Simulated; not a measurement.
Lr54+, configuration [Kr] 4d10 4f3 (the NIST ground configuration). All-electron calculation, scalar-relativistic Kohn-Sham, PBEsol, spin-polarised, spherical densities, finite nucleus; open shells are filled with parallel spins first (spin-orbit coupling, left out, can overturn this in heavy ions); Fermi nuclear charge, rms radius 5.95 fm (estimated from 0.836 A^(1/3) + 0.57 fm). Program: a radial shooting solver on a logarithmic mesh with Libxc functionals.

Radial electron density D(r) = 4 pi r^2 rho(r):

```
   r/bohr * D(r) (the largest magnitude, 205, reaches the edge; | marks zero)
 0.001952 |                     *
 0.002521 |                          *
  0.00323 |                               *
 0.004173 |                                    *
 0.005348 |                                        *
 0.006908 |                                         *
 0.008923 |                                       *
  0.01143 |                                    *
  0.01477 |                                   *
  0.01893 |                                      *
  0.02445 |                                              *
  0.03133 |                                                      *
  0.04047 |                                                      *
  0.05186 |                                               *
    0.067 |                                            *
  0.08585 |                                                  *
   0.1109 |                                                  *
   0.1421 |                                   *
   0.1836 |                         *
   0.2352 |                            *
   0.3039 |                       *
   0.3894 |        *
    0.503 |*
   0.6446 *
   0.8327 *
```

D(r) has 4 maxima, at r = 0.00669, 0.0359, 0.0992, 0.247 bohr, and minima at 0.0143, 0.0639, 0.187 bohr, inside which lie 1.80, 10.78, 29.57 electrons.

The run behind this took 0.2 s on one thread (processor not recorded).
